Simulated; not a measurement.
Computed with an electronic-structure code on PBE0-D4/def2-TZVP structures; ΔE is electronic, products minus reactants. CCSD(T)/CBS adds triple-zeta CCSD(T) − MP2 to the extrapolated MP2 energy (def2 sets, frozen cores). Double bonds are as drawn, so ΔE can hold a change between cis and trans. DFT in def2-TZVPP. B3LYP here is the variant with VWN-RPA as its local correlation; programs differ in this. For Ga outer-core shells are correlated without core-valence functions, which leaves a few kJ/mol of doubt a bond. Scalar relativity is left out up to krypton. One conformer a species, not always the lowest. Close contacts that the SMILES don't draw, and that count in the energies: Ga···S 2.65 Å in `F[SiH](S)[O][GaH2]`.

Reaction (ligand exchange at a Ga–C bond): `O/[C]([GaH2])=C/[SiH3]` + `O[SiH](F)S` → `F[SiH](S)[O][GaH2]` + `O/C=C/[SiH3]`

```csv
level,ΔE (kJ/mol)
B3LYP-D4,-116.0
HF/def2-QZVPP,-125.6
```

Task: What does CCSD(T)/CBS give? (Estimate.)

Result: the program gave: -116.8 kJ/mol. The listed levels differ from it by 0.8, -8.8 kJ/mol.

Largest T1 diagnostic among the species: 0.014.

From PBE to PBE0 (25 % exact exchange), in def2-TZVPP and without D4, ΔE moves by −4.1 kJ/mol. Leaving LDA and LC-ωPBE aside and taking each functional with its dispersion term where it has one, the values, not all of them listed here, spread over 14.2 kJ/mol, from r2SCAN0-D4 to BLYP-D4. LDA lies −3.8 kJ/mol from PBE without D4. At CCSD(T), def2-SVP lies −18.0 kJ/mol from the extrapolated value and def2-TZVPP −6.3 kJ/mol.

CCSD(T)/CBS has its own doubt, a few kJ/mol and more with outer-core shells, so smaller differences from it don't rank the levels.

Wall times of runs on species here (7 to 12 atoms): BLYP-D4/def2-TZVPP single point (4 runs), 1.1 to 2 s each; CCSD(T)/def2-SVP single point (4 runs), 1.6 to 8 s each; MP2/def2-QZVPP single point (4 runs), 8.5 to 27 s each; PBE0-D4/def2-TZVP vibrational analysis (4 runs), 55 s to 3 min each. They ran on 2 to 4 threads of various AMD EPYC, Arm Neoverse and Intel Xeon processors. The hosts were shared, so the times are rough. The program was a development build.
